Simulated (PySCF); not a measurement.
Calibrating a computed deprotonation enthalpy (ΔH)

Computed at ωB97X-D3(BJ)/ma-def2-SVP // PBE0-D3(BJ)/ma-def2-SVP with PySCF (density fitting, grid level 2). The prefix ma- adds one diffuse s and one diffuse p function on all atoms but H. Thermal corrections: GFN2-xTB frequencies, unscaled, ideal gas at 298.15 K and 1 bar, quasi-RRHO entropy. These were taken at the GFN2-xTB minima.

| molecule | computed / kJ/mol | measured / kJ/mol |
| --- | --- | --- |
| 2-phenylmalononitrile, `N#CC(C#N)c1ccccc1` (C9H6N2) | 1336 | 1341 |
| `O=C(O)c1ccc(C(F)(F)F)cc1` (C8H5F3O2) | 1392 | 1390 |
| 3-hydroxybenzoic acid, `O=C(O)c1cccc(O)c1` (C7H6O3) | 1417 | 1417 |
| p-anisic acid, `COc1ccc(C(=O)O)cc1` (C8H8O3) | 1433 | 1426 |
| 4'-aminoacetophenone, `CC(=O)c1ccc(N)cc1` (C8H9NO) | 1490 | ? |
| `C=C(C)c1ccccc1` (C9H10) | 1614 | 1613 |
| 4-fluoroanisole, `COc1ccc(F)cc1` (C7H7FO) | 1630 | 1618 |

Problem. Fit a straight line to the complete rows and predict the measured value of 4'-aminoacetophenone, `CC(=O)c1ccc(N)cc1` (C8H9NO).

Solution. measured = 42.8 + 0.969·computed (6 points, rms 4 kJ/mol, correlation 0.999). At 1490 this gives 1487 kJ/mol; the measured value is 1470 kJ/mol, so the fit is off by 17. That is 4 times the rms, an unusual miss.

Measured values: NIST Chemistry WebBook, evaluated or the median of agreeing entries.

(4'-aminoacetophenone) Run with `OMP_NUM_THREADS=1 python redox_run.py task.json out` on 1 thread of Arm Neoverse V1, a shared host. Structures, frequencies and single points: 19 min of wall time.
